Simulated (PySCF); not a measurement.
CuI (SMILES [Cu][I]), singlet, at a GFN2-xTB geometry (such geometries of metal compounds can be far from the true shape) (core potentials on I).

Here is a job for PySCF.
```python
from pyscf import gto, scf, dft

mol = gto.Mole()
mol.atom = '''
    Cu   -0.000000   -0.000000   -1.554080
    I     0.000000    0.000000    0.850346
'''
mol.basis = 'def2-svp'
mol.ecp = {'I': 'def2-svp'}
mol.charge = 0
mol.spin = 0
mol.verbose = 4
mol.build()

mf = dft.RKS(mol)
mf.xc = 'blyp'
mf = mf.density_fit(auxbasis='def2-universal-jkfit')
mf.kernel()
```

Task: What does this run give for the nuclear repulsion energy, number of basis functions, dipole moment, Mulliken (on the basis functions themselves) charges in atom order, HOMO energy, HOMO-LUMO gap?

Result: 
| Item | Value |
|---|---|
| nuclear repulsion energy | 159.5614 Eh |
| number of basis functions | 57 |
| dipole moment | 4.04 D |
| Mulliken (on the basis functions themselves) charges in atom order | Cu1 0.22, I2 -0.22 |
| HOMO energy | -5.05 eV |
| HOMO-LUMO gap | 1.61 eV |
